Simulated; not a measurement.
Program: an electronic-structure code. Geometries: PBE0-D4/def2-TZVP. ΔE: electronic, gas phase. CCSD(T)/CBS is the MP2 limit (def2-TZVPP, def2-QZVPP) plus CCSD(T) − MP2 in def2-TZVPP, frozen cores. This one scheme is used for every species. Functionals use def2-TZVPP. HSE06 is defined as in plane-wave codes. One conformer a species, not always the lowest.

`BC#CBO` + `N[SiH](F)F` → `BN[SiH](F)F` + `C#CBO`  (ligand exchange at a B–C bond)

(1) Is it downhill or uphill in electronic energy at CCSD(T)/CBS, and by how much? (Estimate.)

(2) What do these levels give: PBE-D4, revPBE-D4, r2SCAN0-D4, HSE06-D4, BHLYP-D4, revPBE, HSE06, LC-ωPBE, CCSD(T)/def2-SVP, HF/def2-TZVPP, MP2/def2-QZVPP, SCS-MP2/def2-QZVPP? (Best estimate.)

Largest T1 diagnostic among the species: 0.016.

Results:

(1) The calculation gave: Downhill: ΔE = -18.1 kcal/mol.

(2) Computed: PBE-D4 -14.9, revPBE-D4 -14.8, r2SCAN0-D4 -15.7, HSE06-D4 -15.6, BHLYP-D4 -16.5, revPBE -13.8, HSE06 -15.3, LC-ωPBE -17.5, CCSD(T)/def2-SVP -21.3, HF/def2-TZVPP -16.1, MP2/def2-QZVPP -18.7, SCS-MP2/def2-QZVPP -18.7 kcal/mol.

From r2SCAN to r2SCAN0 (25 % exact exchange), in def2-TZVPP and without D4, ΔE moves by −0.9 kcal/mol. Leaving LDA and LC-ωPBE aside and taking each functional with its dispersion term where it has one, the values, not all of them listed here, spread over 4.0 kcal/mol, from ωB97M-V to B97M-V. LDA lies −1.6 kcal/mol from PBE without D4.

Wall times of runs on species here (7 to 9 atoms): revPBE-D4/def2-TZVPP single point (4 runs), 1.3 to 2.2 s each; BHLYP-D4/def2-TZVPP single point (4 runs), 1.9 to 3.4 s each; wB97M-V/def2-TZVPP single point (4 runs), 7 to 12 s each; PBE0-D4/def2-TZVP vibrational analysis (4 runs), 57 s to 2.3 min each. They ran on 2 threads of various AMD EPYC, Arm Neoverse and Intel Xeon processors. The hosts were shared, and the program was a development build.
